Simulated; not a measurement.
Am+, 94 electrons, occupied as [Rn] 5f7 6f1 (not the ground configuration). Calculated with a radial shooting solver on a logarithmic mesh with Libxc functionals: scalar-relativistic Kohn-Sham, LDA (Slater exchange, Perdew-Wang correlation), spin-polarised, spherical densities, point nucleus; open shells are filled with parallel spins first (spin-orbit coupling, left out, can overturn this in heavy ions).

Normalised radial functions P(r) = r R(r), r in bohr:

```
   r/bohr * 6s up, o 6s down (the largest magnitude, 0.954, reaches the edge; | marks zero, & curves that meet)
 0.001491                             |  &
 0.002119                             |  &
  0.00299                             |   &
 0.004217                             |   &
 0.005997                             |   &
 0.008459                             |  &
  0.01203                             |&
  0.01697                            &|
  0.02393                         &   |
  0.03403                       &     |
    0.048                         &   |
  0.06825                             |  &
  0.09627                             |       &
   0.1358                             |   &
   0.1931                     &       |
   0.2724                    &        |
   0.3873                             |      &
   0.5463                             |              o*
   0.7706                         &   |
    1.096  &                          |
    1.546    &                        |
    2.198                  &          |
      3.1                          o* |
    4.373                             &
    6.218                             &
    8.771                             &
    12.47                             &
    17.59                             &
    24.81                             &
```

6s up: eigenvalue -62.509 eV, 5 radial nodes at r = 0.0145, 0.0600, 0.155, 0.339, 0.731 bohr, <r> = 1.38 bohr, 90 % of the charge inside 1.96 bohr. 6s down: eigenvalue -59.009 eV, 5 radial nodes at r = 0.0145, 0.0600, 0.155, 0.339, 0.730 bohr, <r> = 1.39 bohr, 90 % of the charge inside 1.99 bohr.

The run behind this took 0.51 s (wall time) on one thread (processor not recorded).
